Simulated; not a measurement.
Species: MnI, net charge 0, septet state. SMILES: [Mn][I]
Geometry from a B3LYP-D3(BJ)/def2-TZVP optimisation:
```
Mn
I 1 2.6230
```
Charge 0, spin multiplicity 7.

Quantity: vertical electron affinity (to the sextet state of charge -1; a negative value means that the extra electron is unbound and the number depends on the basis; each state is the SCF solution reached for its spin; for the sextet the Hartree-Fock reference is unstable and T1 is 0.039), in eV. Conventions: valence correlation only, UHF/UKS for unpaired electrons, spin-orbit terms neglected. Frozen are the shells of the preceding noble gas and the d and f shells that filled before the atom's block. In def2 rows, elements after Kr have scalar-relativistic effective core potentials. Rows without aug- sets lack part of the diffuse shells that anions need, so they hang on the basis. 

```csv
level,program,vertical electron affinity (eV)
SVWN5/def2-TZVPD,unnamed code,1.64
PBE/def2-TZVPD,unnamed code,1.38
r2SCAN/def2-TZVPD,unnamed code,?
B3LYP/def2-TZVPD,unnamed code,?
PBE0/def2-TZVPD,unnamed code,1.23
BHLYP/def2-TZVPD,unnamed code,1.32
wB97M-V/def2-TZVPD,unnamed code,1.57
wB97X-V/def2-TZVPD,unnamed code,1.44
wB97X/def2-TZVPD,unnamed code,?
CCSD/def2-TZVPPD,unnamed code,1.25
CCSD/def2-QZVPPD,unnamed code,?
CCSD(T)/def2-SVPD,unnamed code,1.18
CCSD(T)/def2-TZVPPD,unnamed code,1.32
CCSD(T)/def2-QZVPPD,unnamed code,1.42
```

Q: Fill in the missing entries.

A: 
- r2SCAN/def2-TZVPD, vertical electron affinity (eV): 1.16
- B3LYP/def2-TZVPD, vertical electron affinity (eV): 1.53
- wB97X/def2-TZVPD, vertical electron affinity (eV): 1.83
- CCSD/def2-QZVPPD, vertical electron affinity (eV): 1.33
